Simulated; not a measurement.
The numbers below are computed, except where a source is named.
Ac4+, configuration [Hg] 6p5.

Level of theory: scalar-relativistic Kohn-Sham, LDA (Slater exchange, Perdew-Wang correlation), spin-polarised, spherical densities, finite nucleus; open shells are filled with parallel spins first (spin-orbit coupling, left out, can overturn this in heavy ions); Fermi nuclear charge, rms radius 5.6697 fm (a radial shooting solver on a logarithmic mesh with Libxc functionals).

Energy parts (hartree):
| part | energy |
|---|---|
| total | -25675.4424 |
| kinetic | 29763.3694 |
| electron-nucleus | -64529.9752 |
| Hartree | 9521.7808 |
| exchange-correlation | -430.6174 |

Orbitals (lengths in bohr, moments of r in powers of bohr):
| orbital | occ. | eigenvalue (hartree) | <r^4> |
|---|---|---|---|
| 1s up | 1 | -3930.167 | 2.339e-07 |
| 1s down | 1 | -3930.165 | 2.339e-07 |
| 2s up | 1 | -726.7564 | 0.00003254 |
| 2s down | 1 | -726.7556 | 0.00003254 |
| 2p up | 3 | -611.1627 | 0.00002866 |
| 2p down | 3 | -611.1615 | 0.00002866 |
| 3s up | 1 | -182.2124 | 0.001152 |
| 3s down | 1 | -182.2114 | 0.001152 |
| 3p up | 3 | -149.8237 | 0.001341 |
| 3p down | 3 | -149.8226 | 0.001341 |
| 3d up | 5 | -120.1341 | 0.001032 |
| 3d down | 5 | -120.1331 | 0.001032 |
| 4s up | 1 | -46.22144 | 0.02381 |
| 4s down | 1 | -46.21993 | 0.02381 |
| 4p up | 3 | -35.61900 | 0.03263 |
| 4p down | 3 | -35.61739 | 0.03262 |
| 4d up | 5 | -24.42473 | 0.04166 |
| 4d down | 5 | -24.42298 | 0.04165 |
| 4f up | 7 | -12.37259 | 0.05181 |
| 4f down | 7 | -12.37076 | 0.05180 |
| 5s up | 1 | -10.94807 | 0.4562 |
| 5s down | 1 | -10.94422 | 0.4559 |
| 5p up | 3 | -7.73277 | 0.7561 |
| 5p down | 3 | -7.72846 | 0.7546 |
| 5d up | 5 | -4.23848 | 1.661 |
| 5d down | 5 | -4.23148 | 1.649 |
| 6s up | 1 | -2.74941 | 10.49 |
| 6s down | 1 | -2.72635 | 10.47 |
| 6p up | 3 | -1.95103 | 21.49 |
| 6p down | 2 | -1.92607 | 21.69 |
| 5f up | 0 | -1.22331 | 15.92 |
| 5f down | 0 | -1.20512 | 15.95 |
| 6d up | 0 | -1.13404 | 71.10 |
| 6d down | 0 | -1.11481 | 73.67 |
| 7s up | 0 | -1.04924 | 173.9 |
| 7s down | 0 | -1.03948 | 178.0 |
| 7p up | 0 | -0.80754 | 348.9 |
| 7p down | 0 | -0.80127 | 357.5 |

The highest occupied level is 6p down at -52.411 eV. For comparison, the ionisation energy in NIST's Atomic Spectra Database is 55 eV (theoretical). In exact Kohn-Sham theory the highest level is minus the ionisation energy, but local and semilocal functionals leave it too shallow, through self-interaction and a potential that decays too fast; potentials with the right tail come closer. The density falls to 0.001 e/bohr^3 at r = 3.53 bohr. Summed over all electrons, <r^2> = 46.49 bohr^2, which gives a Langevin (diamagnetic) susceptibility term of -36.8 x 10^-6 cm^3/mol. Spin moment in Bohr magnetons: 1. The spin density at the nucleus is -7.298 e/bohr^3 (1s -1.002, 2s 0.272, 3s 0.221, 4s -0.023, 5s -0.201, 6s -6.565). The electron density at the nucleus is 5.286e+06 e/bohr^3 (large components only).

The calculation behind this took 0.41 s (wall time) on one thread (processor not recorded).
